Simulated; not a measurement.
C3H7BOZn, SMILES `OB1C[CH2][Zn][CH2]1`, 13 atoms. Charge 0, multiplicity 1. For Zn the d shell is correlated and the shells below it are frozen. Scalar relativity is left out up to krypton. Hardware: A = 2 threads of an AMD EPYC 7R13 on a shared host and a share of an NVIDIA H100 80 GB; B = 2 threads of an AMD EPYC 7R13 on a shared host. Correlated methods freeze the cores. Open-shell runs search over several starts.

How many basis functions does each run have, and how long does it take? RHF-MP2 with 3s3p of Cu, Zn/def2-QZVPP energy [A]; UHF-MP2 with 3s3p of Cu, Zn/def2-QZVPP energy of the cation [A]; UKS PBE-D4/def2-TZVPP energy of the cation [A]; RKS ωB97M-V/def2-SVP energy [B]; UKS B2PLYP (frozen core with 3s3p of Cu, Zn)/def2-TZVPP energy of the cation [A]; direct RPA on PBE orbitals with 3s3p of Cu, Zn/def2-TZVPP energy [A]; RKS r2SCANh-D4/def2-TZVPP energy [A]; UHF-CCSD(T) with 3s3p of Cu, Zn/def2-TZVPP energy of the cation [A]; RKS PBE0-D4/def2-TZVP relaxation (12 steps) [A]; RKS ωB97M-V/def2-QZVPP energy [A]; RKS ωB97X-V/def2-TZVPP energy [A]; RHF-CCSD(T) with 3s3p of Cu, Zn/def2-TZVPP energy [A]. (Best estimate.)

The program gave: Other jobs shared the machine, so times are rough.

```json
{"level": "direct RPA on PBE orbitals with 3s3p of Cu, Zn/def2-TZVPP", "job": "energy [A]", "functions": "317", "wall time": "4.8 s", "peak host memory (GiB)": "1.5"}
{"level": "UKS PBE-D4/def2-TZVPP", "job": "energy of the cation [A]", "functions": "317", "wall time": "6 s", "peak host memory (GiB)": "0.92"}
{"level": "UKS B2PLYP (frozen core with 3s3p of Cu, Zn)/def2-TZVPP", "job": "energy of the cation [A]", "functions": "317", "wall time": "8 s", "peak host memory (GiB)": "1.5"}
{"level": "RKS ωB97M-V/def2-QZVPP", "job": "energy [A]", "functions": "595", "wall time": "8 s", "peak host memory (GiB)": "1.3"}
{"level": "UHF-MP2 with 3s3p of Cu, Zn/def2-QZVPP", "job": "energy of the cation [A]", "functions": "595", "wall time": "8.5 s", "peak host memory (GiB)": "1.3"}
{"level": "RKS ωB97M-V/def2-SVP", "job": "energy [B]", "functions": "136", "wall time": "8.5 s", "peak host memory (GiB)": "0.55"}
{"level": "RKS r2SCANh-D4/def2-TZVPP", "job": "energy [A]", "functions": "317", "wall time": "9.5 s", "peak host memory (GiB)": "0.89"}
{"level": "RHF-MP2 with 3s3p of Cu, Zn/def2-QZVPP", "job": "energy [A]", "functions": "595", "wall time": "12 s", "peak host memory (GiB)": "1.2"}
{"level": "RKS ωB97X-V/def2-TZVPP", "job": "energy [A]", "functions": "317", "wall time": "14 s", "peak host memory (GiB)": "0.94"}
{"level": "RHF-CCSD(T) with 3s3p of Cu, Zn/def2-TZVPP", "job": "energy [A]", "functions": "317", "wall time": "17 s", "peak host memory (GiB)": "1.4"}
{"level": "RKS PBE0-D4/def2-TZVP", "job": "relaxation (12 steps) [A]", "functions": "245", "wall time": "23 s", "peak host memory (GiB)": "0.92"}
{"level": "UHF-CCSD(T) with 3s3p of Cu, Zn/def2-TZVPP", "job": "energy of the cation [A]", "functions": "317", "wall time": "28 s", "peak host memory (GiB)": "2"}
```
